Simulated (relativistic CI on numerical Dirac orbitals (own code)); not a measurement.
## Mc XLI: computed level list

Computed by Dirac-Coulomb-Breit CI, KLI orbitals optimised for each configuration, a model potential for QED, unscaled Slater integrals (own radial code, finite nucleus).

Configurations in the expansion (outside the closed core [Kr] 4d10): 4f¹⁴5s²5p⁶5d⁷, 4f¹⁴5s²5p⁶5d⁶5f, 4f¹⁴5s²5p⁵5d⁸, 4f¹⁴5s²5p⁴5d⁹, 4f¹⁴5s²5p⁶5d⁶5g, 4f¹⁴5s²5p⁶5d⁶6s, 4f¹⁴5s5p⁶5d⁸, 4f¹⁴5s²5p⁶5d⁵5f6s, 4f¹⁴5s²5p⁶5d⁶6p, 4f¹⁴5s²5p⁶5d⁵6s², 4f¹⁴5p⁶5d⁹, 4f¹⁴5s²5p⁶5d⁵5g6s, 4f¹⁴5s5p⁵5d⁹, 4f¹³5s²5p⁶5d⁸, 4f¹⁴5p⁶5d⁸6s. Levels of other configurations are missing.

The lowest level is 4f¹⁴5s²5p⁶5d⁷ ⁴F9/2, with 54 % of that term; Hund's rules for 4f¹⁴5s²5p⁶5d⁷ give ⁴F with J = 9/2, in agreement.

| No. | Configuration | Term | J | E (eV) | % | Next component (%) | jj configuration (%) |
| --- | --- | --- | --- | --- | --- | --- | --- |
| 1 | 4f¹⁴5s²5p⁶5d⁷ | ⁴F | 9/2 | 0.000 | 54 | 39 ²G | 5d5/2^3 (100) |
| 2 | 4f¹⁴5s²5p⁶5d⁷ | ²P | 3/2 | 3.811 | 49 | 29 ²D | 5d5/2^3 (100) |
| 3 | 4f¹⁴5s²5p⁶5d⁷ | ²D | 5/2 | 6.629 | 52 | 22 ⁴P | 5d5/2^3 (99) |
| 4 | 4f¹⁴5s²5p⁶5d⁷ | ⁴F | 7/2 | 43.794 | 82 | 16 ²G | 5d3/2^3 5d5/2^4 (100) |
| 5 | 4f¹⁴5s²5p⁶5d⁷ | ⁴F | 9/2 | 46.325 | 40 | 37 ²H | 5d3/2^3 5d5/2^4 (99) |
| 6 | 4f¹⁴5s²5p⁶5d⁷ | ⁴P | 3/2 | 46.852 | 38 | 32 ²D | 5d3/2^3 5d5/2^4 (100) |
| 7 | 4f¹⁴5s²5p⁶5d⁷ | ⁴P | 5/2 | 47.708 | 56 | 21 ²D | 5d3/2^3 5d5/2^4 (99) |
| 8 | 4f¹⁴5s²5p⁶5d⁷ | ²P | 1/2 | 48.023 | 51 | 49 ⁴P | 5d3/2^3 5d5/2^4 (100) |
| 9 | 4f¹⁴5s²5p⁶5d⁷ | ²H | 11/2 | 49.544 | 100 |  | 5d3/2^3 5d5/2^4 (100) |
| 10 | 4f¹⁴5s²5p⁶5d⁷ | ²F | 7/2 | 51.524 | 61 | 36 ²G | 5d3/2^3 5d5/2^4 (99) |
| 11 | 4f¹⁴5s²5p⁶5d⁷ | ²F | 5/2 | 52.347 | 56 | 35 ²D | 5d3/2^3 5d5/2^4 (99) |
| 12 | 4f¹⁴5s²5p⁶5d⁷ | ²D | 3/2 | 58.620 | 89 | 7 ²P | 5d3/2^3 5d5/2^4 (99) |
| 13 | 4f¹⁴5s²5p⁶5d⁷ | ⁴F | 5/2 | 90.085 | 69 | 27 ²D | 5d3/2^2 5d5/2^5 (100) |
| 14 | 4f¹⁴5s²5p⁶5d⁷ | ⁴P | 3/2 | 91.355 | 37 | 36 ⁴F | 5d3/2^2 5d5/2^5 (100) |
| 15 | 4f¹⁴5s²5p⁶5d⁷ | ⁴P | 1/2 | 93.350 | 51 | 49 ²P | 5d3/2^2 5d5/2^5 (100) |
| 16 | 4f¹⁴5s²5p⁶5d⁷ | ²H | 9/2 | 93.739 | 56 | 38 ²G | 5d3/2^2 5d5/2^5 (100) |
| 17 | 4f¹⁴5s²5p⁶5d⁷ | ²G | 7/2 | 94.272 | 47 | 37 ²F | 5d3/2^2 5d5/2^5 (99) |
| 18 | 4f¹⁴5s²5p⁶5d⁷ | ²D | 5/2 | 102.435 | 64 | 23 ²F | 5d3/2^2 5d5/2^5 (99) |
| 19 | 4f¹⁴5s²5p⁶5d⁷ | ²D | 3/2 | 138.928 | 49 | 29 ⁴F | 5d3/2 5d5/2^6 (99) |
| 20 | 5d⁶(3F)5f | ⁴G° | 9/2 | 214.557 | 21 | 17 ²H° | 5d5/2^2 5f5/2 (94) |
| 21 | 5d⁶(3F)5f | ⁴F° | 7/2 | 216.189 | 19 | 15 ²F° | 5d5/2^2 5f5/2 (90) |
| 22 | 5d⁶(3F)5f | ⁴H° | 11/2 | 217.187 | 21 | 18 ⁴G° | 5d5/2^2 5f5/2 (93) |
| 23 | 5d⁶(3F)5f | ⁴D° | 5/2 | 217.944 | 18 | 17 ⁴F° | 5d5/2^2 5f5/2 (92) |
| 24 | 5d⁶(3P)5f | ⁴D° | 1/2 | 218.382 | 50 | 27 ²P° | 5d5/2^2 5f5/2 (90) |
| 25 | 5d⁶(3P)5f | ⁴D° | 3/2 | 218.766 | 27 | 21 ⁴F° | 5d5/2^2 5f5/2 (96) |
| 26 | 5d⁶(3F)5f | ⁴P° | 3/2 | 219.855 | 18 | 14 ²P° | 5d5/2^2 5f5/2 (89) |
| 27 | 5d⁶(1D)5f | ²F° | 5/2 | 220.014 | 22 | 21 ⁴F° | 5d5/2^2 5f5/2 (96) |
| 28 | 5d⁶(3F)5f | ²I° | 13/2 | 220.633 | 21 | 20 ⁴H° | 5d5/2^2 5f5/2 (94) |
| 29 | 5p⁵5d⁸(3F) | ⁴G° | 11/2 | 221.753 | 80 | 12 ²H° | 5p3/2^3 5d5/2^4 (91) |
| 30 | 5d⁶(3P)5f | ²G° | 9/2 | 222.338 | 21 | 21 ²H° | 5d5/2^2 5f5/2 (91) |
| 31 | 5p⁵5d⁸(3F) | ⁴F° | 9/2 | 222.892 | 35 | 22 ²G° | 5p3/2^3 5d5/2^4 (62) |
| 32 | 5p⁵5d⁸(1D) | ²D° | 5/2 | 223.277 | 44 | 14 ²F° | 5p3/2^3 5d5/2^4 (80) |
| 33 | 5d⁶(1D)5f | ²G° | 7/2 | 223.410 | 20 | 19 ⁴F° | 5d5/2^2 5f5/2 (90) |
| 34 | 5p⁵5d⁸(1D) | ²P° | 1/2 | 224.327 | 30 | 19 4f¹⁴5s²5p⁶5d⁶5f ²P° | 5p3/2^3 5d5/2^4 (54) |
| 35 | 5p⁵5d⁸(1D) | ²F° | 7/2 | 225.031 | 41 | 33 ⁴D° | 5p3/2^3 5d5/2^4 (79) |
| 36 | 5d⁶(3F)5f | ²F° | 7/2 | 229.509 | 20 | 15 4f¹⁴5s²5p⁵5d⁸ ²F° | 5d5/2^2 5f7/2 (63) |
| 37 | 5d⁶(1S)5f | ²F° | 5/2 | 229.696 | 32 | 25 ⁴G° | 5d5/2^2 5f5/2 (90) |
| 38 | 5d⁶(3F)5f | ⁴H° | 13/2 | 229.792 | 38 | 25 ²I° | 5d5/2^2 5f7/2 (93) |
| 39 | 5d⁶(3P)5f | ²D° | 3/2 | 230.452 | 24 | 16 ²P° | 5d5/2^2 5f7/2 (65) |
| 40 | 5d⁶(3F)5f | ⁴I° | 15/2 | 231.268 | 43 | 26 ⁶H° | 5d5/2^2 5f7/2 (99) |
| 41 | 5d⁶(3P)5f | ⁴G° | 11/2 | 234.688 | 36 | 22 ²H° | 5d5/2^2 5f7/2 (93) |
| 42 | 5d⁶(3P)5f | ⁴F° | 9/2 | 235.225 | 32 | 26 ²G° | 5d5/2^2 5f7/2 (97) |
| 43 | 5p⁵5d⁸(3F) | ²D° | 5/2 | 235.719 | 36 | 11 4f¹⁴5s²5p⁶5d⁶5f ²D° | 5p3/2^3 5d5/2^4 (64) |
| 44 | 5p⁵5d⁸(3P) | ⁴D° | 7/2 | 236.654 | 23 | 18 ²F° | 5p3/2^3 5d5/2^4 (47) |
| 45 | 5p⁵5d⁸(1S) | ²P° | 3/2 | 237.762 | 49 | 13 ⁴D° | 5p3/2^3 5d5/2^4 (83) |

Energies count from the lowest computed level; ° marks odd parity. Percentages are summed over parent terms; the parents shown are those of the largest component, closed shells are left out there. Filled j subshells are mostly left out of the jj labels.

The mean weight of the leading LS term, summed over parents, in these 45 levels is 43 %, and that of the leading jj configuration (from the same eigenvectors) 90 %, so jj coupling describes them better and the LS labels are nominal.

At this charge energies of transitions that change n are usually good to better than 1 %, and those within a shell (Δn = 0) to a few per cent. Terms inside the open d or f shell come out 10 to 20 % too wide with unscaled integrals.

LS names give the leading component of a level, which can be under half, so a name can repeat, a term be missing and a line seem to break the LS rules.

Time and hardware: the run behind this took 3.8 s (wall time) on one thread (processor not recorded).
